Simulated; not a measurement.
A made-up structure of C$_{2}$H$_{4}$B$_{2}$, singlet:

B1  (-0.870, 2.114, -0.530)
C2  (-0.254, 0.621, -0.153)
C3  (0.256, -0.620, 0.157)
B4  (0.870, -2.114, 0.530)
H5  (-1.340, 2.428, -1.430)
H6  (-0.891, 2.989, 0.068)
H7  (1.477, -2.396, 1.345)
H8  (0.751, -3.023, 0.013)
(Å)

It is relaxed with PBE-D4/def2-SVP and then PBE0-D4/def2-TZVP. Atoms count as bonded within 1.22 times the sum of their covalent radii (H–H: 0.88 Å). The end point is not checked to be a true minimum.

Question: Does its bonding change? (A judgement: the text doesn't fix the answer.)

Answer: By the calculation: No: no bond forms or breaks.

Where it ends: The first stage lowers the energy by 3.48 eV in 9 steps. It ends as C₂H₄B₂ ([BH2][C][C][BH2]):
| atom | x (Å) | y (Å) | z (Å) |
| --- | --- | --- | --- |
| B1 | -0.7758 | 1.8874 | -0.4743 |
| C2 | -0.2276 | 0.5540 | -0.1391 |
| C3 | 0.2277 | -0.5538 | 0.1393 |
| B4 | 0.7758 | -1.8874 | 0.4743 |
| H5 | -0.6280 | 2.3262 | -1.5743 |
| H6 | -1.3604 | 2.5110 | 0.3585 |
| H7 | 1.8858 | -1.9780 | 0.9032 |
| H8 | 0.1024 | -2.8593 | 0.3124 |

Labels in which every atom is bracketed show which atoms are joined, not bond orders.

For scale, one of the runs: PBE0-D4/def2-TZVP relaxation, 148 basis functions, launched by `dft run in.yaml --threads 2 --pin off --events-out ev --progress --plain --max-ram 4352MiB`. Hardware: 2 CPU threads of an Arm Neoverse V2, shared host. Wall time about 11 s.
